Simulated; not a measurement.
Values are calculated unless marked as measured or tabulated.
Pt3+, 75 electrons, occupied as [Xe] 4f14 5d7 (the NIST ground configuration). Code: a radial shooting solver on a logarithmic mesh with Libxc functionals. Model: Dirac Kohn-Sham, AM05, spin-unpolarised, spherical densities, finite nucleus; open shells fill j = l - 1/2 first; Fermi nuclear charge, rms radius 5.427 fm.

Unscreened Slater integrals over Kohn-Sham orbitals (cm^-1). Large and small components are both included.

| integral | value |
|---|---|
| F0(5d5/2,5d5/2) | 131560 |
| F2(5d5/2,5d5/2) | 68758 |
| F4(5d5/2,5d5/2) | 45676 |
| F0(5d5/2,5d3/2) | 133520 |
| F2(5d5/2,5d3/2) | 69723 |
| G2(5d5/2,5d3/2) | 69636 |
| G4(5d5/2,5d3/2) | 46275 |
| F0(5d5/2,5p3/2) | 148620 |
| F2(5d5/2,5p3/2) | 74298 |
| G1(5d5/2,5p3/2) | 90135 |
| G3(5d5/2,5p3/2) | 55838 |
| F0(5d5/2,5p1/2) | 152610 |
| G3(5d5/2,5p1/2) | 51148 |
| F0(5d3/2,5d3/2) | 135580 |
| F2(5d3/2,5d3/2) | 70848 |
| F0(5d3/2,5p3/2) | 151610 |
| F2(5d3/2,5p3/2) | 76769 |
| G1(5d3/2,5p3/2) | 94581 |
| G3(5d3/2,5p3/2) | 58596 |
| F0(5d3/2,5p1/2) | 155920 |
| G1(5d3/2,5p1/2) | 87719 |
| F0(5p3/2,5p3/2) | 175980 |
| F2(5p3/2,5p3/2) | 94862 |
| F0(5p3/2,5p1/2) | 183390 |
| G2(5p3/2,5p1/2) | 96330 |
| F0(5p1/2,5p1/2) | 192190 |

The run behind this needed 0.15 s (wall time) on one thread (processor not recorded).
